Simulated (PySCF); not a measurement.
NMR data simulated for an unnamed compound:

¹H NMR (500 MHz, computed): δ 6.76 (br s, 1H), 6.54 (br s, 1H), 4.24 (s, 3H), 0.15 (s, 9H).

¹³C{¹H} NMR (computed): δ 155.7 (C), 150.9 (CH2), -0.8 (CH3).

PySCF calculation with coordinates at the GFN2-xTB level and shielding tensors at PBE0/pcSseg-1 (GIAO); one averaged value for each set of equivalent atoms, one computed conformer, gas phase, relativity neglected.

Chemical shifts δ = σref − σ; ¹H (σref 31.72), ¹³C (σref 186.93) vs TMS, all at this level.

Which of these does the molecule contain: a carboxylic acid, a non-aromatic C=C double bond, an amide, a CH3CH2 unit, a Si–CH3 group, a Si–H bond?

Answers


- A carboxylic acid: no.
- A non-aromatic C=C double bond: yes.
- An amide: no.
- A CH3CH2 unit: no.
- A Si–CH3 group: yes (δC -0.8; δH 0.15 (s)).
- A Si–H bond: yes (δH 4.24 (s)).

The data belong to `C=C([SiH3])[Si](C)(C)C`, C₅H₁₄Si₂; they needn't prove each group on their own.

Carbon signals by region: 2 in the sp2 and nitrile region (100–160 ppm), 1 below 50 ppm.

Shifts are as computed. Against solution values, carbons near 30 ppm lie about +3 ppm off and those near 130 ppm about +5 ppm. Of 1309 compounds with measured shifts, 239 miss one by over three times the rms of a fit or turn the order of signals round; such compounds aren't used in these exercises. Multiplicities follow the n + 1 count of equivalent neighbours, as no J values were calculated; m marks all less simple cases, F and P coupling included.

The PBE0/pcSseg-1 NMR shielding run behind this (21 atoms in its input) took 64 s (wall time) on one thread of Arm Neoverse N1, with a peak memory of 0.93 GiB. The host was shared with other jobs.
